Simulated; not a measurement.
A set of 12 reactions (ligand exchange), with CCSD(T)/CBS values in kJ/mol:

| reaction | ΔE |
| --- | --- |
| `C[BH][GeH2][SiH3]` + CH₃NH₂ → `C[NH][GeH2][SiH3]` + `BC` | 8.7 |
| `C[SiH2]S[SiH](C)Cl` + `OB(O)[TeH]` → `C[SiH2][Te]B(O)O` + `C[SiH](S)Cl` | -0.8 |
| `BCOC` + `CB[SiH2]S` → `BS[SiH2]BC` + `COC` | -92.9 |
| `[SiH3]O[Si](Cl)(Cl)Cl` + `[OH][Mg][Cl]` → `[SiH3][O][Mg][Cl]` + `O[Si](Cl)(Cl)Cl` | -15.4 |
| `O[SiH2][O][GeH3]` + `CN[SiH2]Cl` → `CN([SiH2]O)[SiH2]Cl` + `[OH][GeH3]` | 62.4 |
| `Cl[SiH2]Br` + `B[SeH]` → `B[Se][SiH2]Cl` + HBr | 35.5 |
| `[NH2][GaH][AlH2]` + `O[SiH3]` → `[NH2][GaH][O][SiH3]` + `[AlH3]` | -56.4 |
| `BC(F)CC` + `N=C(F)S` → `B/N=C(/F)S` + `CCCF` | -121.2 |
| `F[SiH2][SiH2]S` + `F[SiH](F)S` → `F[SiH2]S[SiH](F)F` + `[SiH3]S` | -77.6 |
| `SC[CH2][SnH3]` + `C[SiH2]N` → `C[SiH2][NH][SnH3]` + `CCS` | -31.3 |
| `BNC(=O)S` + `C=CCN` → `BNCC=C` + `NC(=O)S` | -36.1 |
| `[AlH2][CH](S)O[SiH3]` + `BS` → `B[S][AlH2]` + `[SiH3]OCS` | -90.5 |

Program: an electronic-structure code. Geometries: PBE0-D4/def2-TZVP. ΔE: electronic, gas phase. CCSD(T)/CBS is the MP2 limit (def2-TZVPP, def2-QZVPP) plus CCSD(T) − MP2 in def2-TZVPP, frozen cores. This one scheme is used for every species. DFT in def2-TZVPP. B3LYP here is the variant with VWN-RPA as its local correlation; programs differ in this. def2 core potentials past Kr. For Br, Ga, Ge, Mg, Se, Sn, Te outer-core shells are correlated without core-valence functions, which leaves a few kJ/mol of doubt a bond. Scalar relativity is left out up to krypton. One conformer a species, not always the lowest. Close contacts that the SMILES don't draw, and that count in the energies: S···Al 2.50 Å in `[AlH2][CH](S)O[SiH3]`.

Q: Give the mean, mean absolute and largest difference (level minus CCSD(T)/CBS, kJ/mol) for: PBE-D4, r2SCAN-D4, PBE0-D4, ωB97X-V, PBE, r2SCAN, PBE0, B3LYP, MP2/def2-TZVPP, SCS-MP2/def2-TZVPP, HF/def2-QZVPP, MP2/def2-QZVPP, SCS-MP2/def2-QZVPP, CCSD/CBS(def2). (Estimate.)

A: Computed: 
```tsv
level	mean	mean absolute	largest
PBE-D4	3.0	8.2	20.0
r2SCAN-D4	1.0	3.5	12.6
PBE0-D4	1.9	4.9	13.3
ωB97X-V	0.5	2.4	6.6
PBE	3.6	7.9	22.9
r2SCAN	1.1	3.8	11.5
PBE0	2.4	5.5	15.8
B3LYP	1.1	5.1	-14.8
MP2/def2-TZVPP	-3.4	3.9	-12.0
SCS-MP2/def2-TZVPP	-3.0	4.0	-14.4
HF/def2-QZVPP	-2.6	11.5	-29.9
MP2/def2-QZVPP	-3.4	3.8	-10.5
SCS-MP2/def2-QZVPP	-3.1	4.1	-13.3
CCSD/CBS(def2)	0.2	1.8	-6.0
```

The largest T1 diagnostic in the set is 0.016, for `BNC(=O)S` (customary mark 0.02).

CCSD(T)/CBS is a level of theory with its own doubt, and the functionals carry their triple-zeta basis error, so these figures describe this set and don't rank the functionals.

Wall-clock times of runs on species here (2 to 15 atoms): PBE-D4/def2-TZVPP single point (48 runs), 0.4 to 5.5 s each on 2 to 4 threads, plus one NVIDIA H100 GPU for 4 of the runs; wB97X-V/def2-TZVPP single point (48 runs), 1 to 17 s each on 2 to 4 threads, plus one NVIDIA H100 GPU for 4 of the runs; MP2/def2-QZVPP single point (41 runs), 3.2 to 50 s each on 2 to 4 threads, plus one NVIDIA H100 GPU for 4 of the runs; PBE0-D4/def2-TZVP vibrational analysis (37 runs), 3.5 s to 2.8 min each on 2 to 4 threads. They ran on various AMD EPYC, Arm Neoverse and Intel Xeon processors (where recorded). Some hosts and some GPUs were shared, so the times are rough. The program was a development build.
